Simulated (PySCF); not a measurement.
Unknown compound

The spectra below were simulated for a compound C$_{7}$H$_{9}$N.

1H NMR (400 MHz, computed): δ 7.44 (m, 2H), 6.91 (t, 1H), 6.71 (d, 2H), 3.35 (br s, 1H), 2.82 (s, 3H).

13C{1H} NMR (computed): δ 156.2 (C), 136.3 (CH, 2C), 122.5 (CH), 116.6 (CH, 2C), 32.8 (CH3).

No relativistic terms, averaged over atoms made equivalent by symmetry, fast rotation or ring inversion, one conformer, no solvent model. Shieldings: GIAO B97-2/pcSseg-2; geometry from PBE0-D3(BJ)/def2-TZVP; PySCF 2.14.

Scale: TMS for 1H and 13C (reference shieldings calculated alike).

Q: Choose the structure that fits.
A. Cc1cccc(C)n1
B. CNc1ccccc1
C. Cc1ccccc1N
D. CCc1cccnc1

A: B. 

The formula gives 4 degrees of unsaturation (1 ring in the answer). 5 carbon signals for 7 carbons: some carbons are equivalent by symmetry or fast rotation. Carbon types of the structure: 1 × C, 5 × CH, 1 × CH3, leaving 1 H on heteroatoms. δC 156.2: aromatic carbon bearing nitrogen; the electronegative substituent deshields the carbon that carries it. δC 136.3, 122.5, 116.6: aromatic CH. δC 32.8: methyl carbon bonded to N; pulled downfield by the heteroatom. δH 3.35: hydrogen on an aniline-type nitrogen; exchangeable, gas-phase position. δH 2.82: hydrogen on a methyl carbon bonded to N; its carbon carries N, an electronegative neighbour.

The others: Cc1ccccc1N would give 7 carbon signals, not 5; Cc1cccc(C)n1 would give 4 carbon signals, not 5; CCc1cccnc1 would give 7 carbon signals, not 5.

OH/NH shifts are gas-phase values; hydrogen bonding in solution moves them, usually downfield. Shifts are as computed. Against solution values, carbons near 30 ppm lie about +3 ppm off and those near 130 ppm about +7 ppm. Of 1313 compounds with measured shifts, 239 miss one by over three times the rms of a fit or turn the order of signals round; such compounds aren't used in these exercises. No couplings were computed; multiplicities are counted from neighbouring protons, with m where these are inequivalent, close in shift, in a saturated or five-membered ring or joined by F or P, and br s for small geminal =CH2 splittings.

Time and hardware: 4 timed runs behind this (B97-2/pcSseg-2 NMR shielding; inputs of 17 atoms) took 1.9 to 3.1 min of wall time each, on 2 threads of Intel Xeon at 2.5 GHz. The hosts were shared with other jobs.
